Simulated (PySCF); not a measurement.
Steps of a relaxation of [Gd(CN)2]+

[Gd(CN)2]+ (singlet in the valence; each metal's 4f electrons, 7 of them, lie in its core potential, out of spins and levels; a saddle point, relaxed within its symmetry). PySCF 2.14.0, RKS BP86, Gd lcecp-1-SVP with ECP53, C def2-SVP, N def2-SVP; non-relativistic Hamiltonian with scalar-relativistic core potentials where named; density fitting; no spin-orbit coupling. Origin of the start: template. Columns: position (Å) and force (eV/Å). Energies are counted from the last step; some of the 5 steps are shown. Forces carry noise of the integration grid, about 0.01 to 0.03 eV/Å.

Run from Python with OMP_NUM_THREADS=2. Where DIIS fails, smearing, a level shift and second-order steps follow.
It took 22 s on 2 threads of Intel(R) Xeon(R) Platinum 8259CL CPU @ 2.50GHz (Skylake/Cascade Lake), on a shared host, from the converged density of the start.

```xyz
5
step 0  E = 0.169 eV
Gd    0.0000    0.0000    0.0000     0.00    0.00    0.00
C     0.0000    0.0000    2.4629     0.00    0.00   -2.98
N     0.0000    0.0000    3.6329     0.00    0.00    1.76
C     0.0000    0.0000   -2.4629     0.00    0.00    2.98
N     0.0000    0.0000   -3.6329     0.00    0.00   -1.76
```

```xyz
5
step 1  E = 0.066 eV
Gd    0.0000    0.0000    0.0000     0.00    0.00    0.00
C     0.0000    0.0000    2.4035     0.00    0.00    1.21
N     0.0000    0.0000    3.6084     0.00    0.00   -1.83
C     0.0000    0.0000   -2.4035     0.00    0.00   -1.21
N     0.0000    0.0000   -3.6084     0.00    0.00    1.83
```

```xyz
5
step 3  E = 0.000 eV
Gd    0.0000    0.0000    0.0000     0.00    0.00    0.00
C     0.0000    0.0000    2.3536     0.00    0.00   -0.01
N     0.0000    0.0000    3.5398     0.00    0.00    0.03
C     0.0000    0.0000   -2.3536     0.00    0.00    0.01
N     0.0000    0.0000   -3.5398     0.00    0.00   -0.03
```

Task: Where does the relaxation end?

Result: It converges at step 4 in D∞h:
```xyz
5
step 4  E = 0
Gd    0.0000    0.0000    0.0000
C     0.0000    0.0000    2.3547
N     0.0000    0.0000    3.5412
C     0.0000    0.0000   -2.3547
N     0.0000    0.0000   -3.5412
```

Task: How did the contacts change?

Result: 
```csv
contact,start (Å),end (Å)
Gd1–C2 (CN),2.463,2.355
Gd1–C4 (CN),2.463,2.355
```


An lcecp potential fixes the number of 4f electrons, so in runs with it no electron can move into or out of that shell.
